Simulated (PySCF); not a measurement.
Ranking problems on computed properties.

All species are isolated and taken at one optimised geometry, non-relativistic unless stated. Electronic properties by PySCF.

The conformers computed, where there is a choice (atom-mapped SMILES and torsion angles):
- `[CH2:1]=[C:2]1[CH:3]=[C:4]1[NH:5][C:6](=[O:7])[CH2:8][CH:9]=[O:10]`: C3–C4–N5–C6 5°, C4–N5–C6–O7 0°, N5–C6–C8–C9 -53°, C6–C8–C9–O10 58°
- `[CH3:1][C@@H:2]([SH:3])[C@H:4]1[CH2:5][C@@H:6]1[C:7]#[N:8]`: C1–C2–C4–C5 94°, H–S3–C2–C1 63°
- `[SH+:1][c:2]1[cH:3][cH:4][cH:5][s:6]1`: H–S1–C2–C3 180°
- `[CH3:1][S:2][c:3]1[cH:4][n:5]([CH:6]([CH3:7])[CH3:8])[n:9][n:10]1`: C1–S2–C3–C4 180°, C4–N5–C6–C7 -119°
- `[CH3:1][S:2](=[O:3])(=[O:4])[C@@H:5]1[CH2:6][CH2:7][SiH2:8]1`: C1–S2–C5–C6 -77°
- `[OH:1][CH2:2][C@@H:3]1[CH2:4][S:5][C@@H:6]1[O:7][SiH3:8]`: O1–C2–C3–C4 46°, S5–C6–O7–Si8 65°, H–O1–C2–C3 59°
- `[CH3:1][O:2][CH2:3][O:4][C@H:5]([F:6])[C:7]([F:8])([F:9])[F:10]`: C1–O2–C3–O4 -70°, O2–C3–O4–C5 -63°, C3–O4–C5–F6 -82°, O4–C5–C7–F8 -64°
- `[CH3:1]/[C:2]([F:3])=[CH:4]/[C:5]([CH3:6])([CH3:7])[CH3:8]`: C2–C4–C5–C6 178°
- `[CH3:1][O:2][CH2:3][SiH2:4][SiH2:5][CH:6]([Cl:7])[Cl:8]`: C1–O2–C3–Si4 172°, O2–C3–Si4–Si5 -23°, C3–Si4–Si5–C6 -170°, Si4–Si5–C6–Cl7 -176°
- `[CH3:1][CH:2]([CH3:3])[CH2:4][n:5]1[cH:6][c:7]([F:8])[n:9][n:10]1`: C1–C2–C4–N5 174°, C2–C4–N5–C6 96°
- `[CH3:1][S:2][c:3]1[n:4][nH:5][n:6][c:7]1[CH:8]([CH3:9])[CH3:10]`: C1–S2–C3–N4 0°, N6–C7–C8–C9 118°

The conformers of `NCC1(N[SiH2]S)CC1` aren't listed.

(1) Rank by smallest rotational constant, lowest first (GFN2-xTB).
A. `C=C1C=C1NC(=O)CC=O`
B. `CSC1=CN(C(C)C)N=N1`
C. `[SH+]c1cccs1` [radical]
D. `C[C@@H](S)[C@H]1C[C@@H]1C#N`

(2) Rank by HOMO–LUMO gap, lowest first (PBE0/pcSseg-1 at GFN2-xTB geometries).
A. `OC[C@@H]1CS[C@@H]1O[SiH3]`
B. `NCC1(N[SiH2]S)CC1`
C. `CS(=O)(=O)[C@@H]1CC[SiH2]1`
D. `C/C(F)=C/C(C)(C)C`
E. `COCO[C@H](F)C(F)(F)F`

(3) Rank by dipole moment, highest first (PBE0/pcSseg-1 at GFN2-xTB geometries).
A. `CC(C)Cn1cc(F)nn1`
B. `OC[C@@H]1CS[C@@H]1O[SiH3]`
C. `C/C(F)=C/C(C)(C)C`
D. `COCO[C@H](F)C(F)(F)F`
E. `C[C@@H](S)[C@H]1C[C@@H]1C#N`
F. `COC[SiH2][SiH2]C(Cl)Cl`

(4) By how much do the two ends of that ranking differ?

(5) Rank by HOMO energy, lowest first (PBE0/pcSseg-1 at GFN2-xTB geometries).
A. `CSc1cn(C(C)C)nn1`
B. `F/C(=C\C(C)(C)C)C`
C. `CC(C)Cn1cc(F)nn1`
D. `CS(=O)(=O)[C@@H]1CC[SiH2]1`
E. `ClC(Cl)[SiH2][SiH2]COC`
F. `CSC1=NNN=C1C(C)C`
G. `C1S[C@@H]([C@@H]1CO)O[SiH3]`

Answers

(1) B (0.535 GHz), A (0.617 GHz), D (0.824 GHz), C (1.398 GHz).

(2) A (6.44 eV), B (6.99 eV), D (7.61 eV), C (8.04 eV), E (10.03 eV).

(3) A (5.36 D), E (4.66 D), F (4.50 D), D (3.14 D), B (1.93 D), C (1.38 D).

(4) By 3.98 D, between `CC(C)Cn1cc(F)nn1` and `C/C(F)=C/C(C)(C)C`.

(5) D (-8.02 eV), E (-7.68 eV), C (-7.43 eV), B (-6.93 eV), G (-6.69 eV), F (-6.25 eV), A (-5.99 eV).

Cost: 12 timed runs behind this (inputs of 10 to 21 atoms) needed 27 s to 2.4 min of wall time each (median 46 s), on one thread of various Arm Neoverse and Intel Xeon processors (where recorded). Some hosts were shared with other jobs.
